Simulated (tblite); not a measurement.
C6H12O3S.
Z-matrix (Å and degrees, GFN2-xTB geometry), rows numbered from 1:
```
C 
C   1  1.5245
C   2  1.5210  1  111.36
C   3  1.5425  2  117.69  1   -72.99
C   4  1.5381  3   89.47  2  -128.46
C   5  1.5260  4   89.62  3     8.04
S   6  1.7949  3  111.03  2  -116.63
O   7  1.4335  6  111.53  3  -179.98
O   7  1.4259  6  110.12  3   -46.16
O   7  1.6257  6   99.92  3    67.94
H   1  1.0869  2  110.33  3   -61.18
H   1  1.0872  2  110.52  3    58.66
H   1  1.0870  2  110.63  3   178.84
H   2  1.0929  1  109.59  3  -121.31
H   2  1.0922  1  109.63  3   120.30
H   3  1.0914  2  109.98  1    56.74
H   4  1.0882  3  112.65  2   -13.82
H   4  1.0860  3  115.73  2   113.01
H   5  1.0880  4  113.54  3  -105.05
H   5  1.0878  4  116.17  3   126.85
H   6  1.0838  3  117.78  2     7.10
H  10  0.9584  7  109.29  6   120.19
```

Method: GFN2-xTB as coded in tblite; computed harmonic values from a numerical Hessian at the method's own geometry, unscaled. This tight-binding method is rough: wavenumbers can miss measured ones by several per cent, in bad cases by 10 to 20. One conformer, not necessarily the lowest.

Harmonic wavenumbers (cm⁻¹): 29.6, 38.1, 73.2, 128.1, 156.7, 161.4, 197.6, 232.4, 269.7, 288.0, 369.7, 385.9, 442.5, 466.3, 510.6, 637.9, 710.8, 763.7, 801.9, 828.8, 880.1, 902.6, 964.2, 994.7, 1010.6, 1026.5, 1046.7, 1086.7, 1099.0, 1122.0, 1131.7, 1152.7, 1179.3, 1196.8, 1208.6, 1238.5, 1246.1, 1252.2, 1264.3, 1283.1, 1307.1, 1354.9, 1413.8, 1456.0, 1474.4, 1489.9, 1499.9, 1503.6, 2966.3, 2981.9, 2982.7, 3006.7, 3017.9, 3023.4, 3028.3, 3038.3, 3042.4, 3043.8, 3048.5, 3608.8.

A = 1997, B = 795.4, C = 673.6 MHz; mass 164.051 u (most abundant isotopes); point group C1, symmetry number 1.

Task: What is the zero-point energy?

Result: Half the sum of the wavenumbers: 39034 cm⁻¹ = 466.95 kJ/mol.

Task: Entropy at 500 K, 1 bar (ideal gas, RRHO, classical rotation)?

Result: Translation 183.21, rotation 132.33, vibration 257.41: S = 572.9 J/(mol K).

Task: And Cp and H(500 K) − H(0)?

Result: Cp = 275.43 J/(mol K), of which vibrations give 242.17 (their classical limit is 60 R = 498.9); H(500 K) − H(0) = 79.98 kJ/mol without the zero-point energy, 63.36 from vibrations.

Task: How do the functions run with temperature in this model?

Result: 
| T (K) | S (J/(mol K)) | Cp (J/(mol K)) | H − H(0) (kJ/mol) | G − H(0) (kJ/mol) | ln q(vib) |
| --- | --- | --- | --- | --- | --- |
| 50 | 262.6 | 62.9 | 2.37 | -10.76 | 1.14 |
| 100 | 315.1 | 91.0 | 6.24 | -25.27 | 2.88 |
| 298.15 | 455.4 | 183.2 | 33.28 | -102.49 | 9.46 |
| 373.15 | 500.5 | 220.2 | 48.42 | -138.35 | 11.81 |
| 750 | 700.2 | 351.4 | 159.11 | -366.07 | 23.13 |
| 1000 | 808.5 | 400.0 | 253.45 | -555.01 | 30.03 |

q(vib) and H(0) count from the zero-point level.

Task: Which modes carry the vibrational entropy at 500 K?

Result: 29.6 cm⁻¹: 28.80; 38.1 cm⁻¹: 26.70; 73.2 cm⁻¹: 21.28; 128.1 cm⁻¹: 16.66; 156.7 cm⁻¹: 15.01; 161.4 cm⁻¹: 14.77 J/(mol K); the other 54 give 134.20 together.

Task: What must be added to the electronic energy to get the Gibbs energy at 500 K and 1 bar?

Result: ZPE + [H(500 K) − H(0)] − T·S = 466.95 + 79.98 − 286.47 = 260.46 kJ/mol.

Hindered rotation and anharmonicity are outside this model. Other conformers, if any are populated, would add a mixing term that is left out. The structure is chiral; the term R ln 2 for an equal mix with its mirror image is left out.

The GFN2-xTB harmonic vibrations run behind this (22 atoms in its input) took 3.6 s (wall time) on one thread of Intel Xeon at 2.5 GHz. The host was shared with other jobs, which can slow a run.
